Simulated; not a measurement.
`[BH2][AlH][CH2][SiH3]` + `[SiH3]S[CH2][GeH3]` → `[SiH3][CH2][AlH][S][SiH3]` + `B[CH2][GeH3]`  (redistribution)

Computed with an electronic-structure code on PBE0-D4/def2-TZVP structures; ΔE is electronic, products minus reactants. CCSD(T)/CBS is the MP2 limit (def2-TZVPP, def2-QZVPP) plus CCSD(T) − MP2 in def2-TZVPP, frozen cores. Functionals use def2-TZVPP. For Ge outer-core shells are correlated without core-valence functions, which leaves a few kJ/mol of doubt a bond. Scalar relativity is left out up to krypton. Each species was taken in one conformer, which may not be the lowest.

`[BH2][AlH][CH2][SiH3]`:

Cartesian coordinates in Å:
```
B 1.228 -2.180 0.921
Al -0.518 -0.996 0.727
C -0.422 0.947 0.488
Si -0.275 1.460 -1.299
H 1.803 -2.649 -0.023
H 1.727 -2.445 1.980
H -1.965 -1.669 0.744
H 0.441 1.357 1.024
H -1.328 1.405 0.900
H -1.403 0.902 -2.098
H 0.989 0.930 -1.884
H -0.277 2.938 -1.480
```

`[SiH3]S[CH2][GeH3]`:

```xyz
12

Si   -0.737    2.040    1.239
S     0.802    0.948    0.258
C    -0.153   -0.521   -0.217
Ge    1.004   -1.783   -1.186
H    -0.131    3.310    1.711
H    -1.859    2.323    0.304
H    -1.278    1.269    2.391
H    -0.551   -1.019    0.669
H    -0.986   -0.240   -0.865
H     2.169   -2.204   -0.280
H     0.171   -3.017   -1.572
H     1.546   -1.106   -2.453
```

`[SiH3][CH2][AlH][S][SiH3]`:

Cartesian coordinates in Å:
```
Si -1.780 0.523 0.773
C -1.168 -0.038 -0.899
Al -0.047 -1.623 -0.823
S 2.035 -1.597 -0.160
Si 2.422 0.455 0.283
H -0.633 0.946 1.622
H -2.467 -0.601 1.471
H -2.736 1.659 0.681
H -2.034 -0.270 -1.530
H -0.626 0.794 -1.360
H -0.577 -3.061 -1.210
H 1.571 1.364 -0.527
H 2.194 0.736 1.721
H 3.847 0.713 -0.043
```

`B[CH2][GeH3]`:

Cartesian coordinates in Å:
```
B 1.250 -0.862 0.111
C 0.076 -0.456 -0.776
Ge -0.896 0.852 0.373
H 2.264 -0.223 0.111
H 1.144 -1.771 0.884
H -0.668 -1.227 -0.987
H 0.316 0.116 -1.674
H -0.018 2.080 0.656
H -1.316 0.207 1.703
H -2.150 1.286 -0.400
```

```csv
level,ΔE (eV)
BLYP,-2.39
MP2/CBS(def2),-2.65
```

Question: What does CCSD(T)/CBS give? (An estimate is asked.)

Answer: The calculation gave: -2.53 eV. The listed levels differ from it by 0.14, -0.12 eV.

Largest T1 diagnostic among the species: 0.011.

The D4 term adds −0.07 eV with B3LYP and −0.04 eV with PBE0; it sums over pairs of atoms, weighted by their polarisabilities, and B3LYP, whose exchange is more repulsive, gets the larger term. In def2-TZVPP, CCSD(T) changes the Hartree–Fock value by −0.06 eV (the triples alone add −0.02 eV) and MP2 changes it by −0.18 eV.

B3LYP here is the variant with VWN-RPA as its local correlation; programs differ in this.

CCSD(T)/CBS has its own doubt, a few kJ/mol and more with outer-core shells, so smaller differences from it don't rank the levels.

Wall times of runs on species here (10 to 14 atoms): PBE0-D4/def2-TZVPP single point (4 runs), 2.7 to 7.5 s each; PBE0-D4/def2-TZVP relaxation (4 runs), 19 to 65 s each; MP2/def2-QZVPP single point (4 runs), 21 to 48 s each; PBE0-D4/def2-TZVP vibrational analysis (4 runs), 1.7 to 5.4 min each; CCSD(T)/def2-TZVPP single point (4 runs), 81 s to 20 min each. They ran on 2 to 4 threads of Arm Neoverse V1 or Arm Neoverse V2 (where recorded). Some hosts were shared, so the times are rough. The program was a development build.
